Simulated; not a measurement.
Here is a job for the program.
Input:
```yaml
crystal:
  periodic: [false, false, false]
  atoms:
    - {symbol: Cl, position_ang: [-0.00000000, -0.00000000, -0.98043196]}
    - {symbol: Cl, position_ang: [0.00000000, 0.00000000, 0.98043196]}
basis:
  gaussian:
    orbitals: def2-SVP
hamiltonian:
  xc: {name: wB97X}
total_charge: 1
magnetization: {spin_polarized: true, initial_magnetization: 1}
```

Problem. What does this run give for the total energy, number of basis functions, <S^2>?

Solution. 
The total energy is -919.6321 Eh. The number of basis functions is 36 and the <S^2> comes out as 0.753.
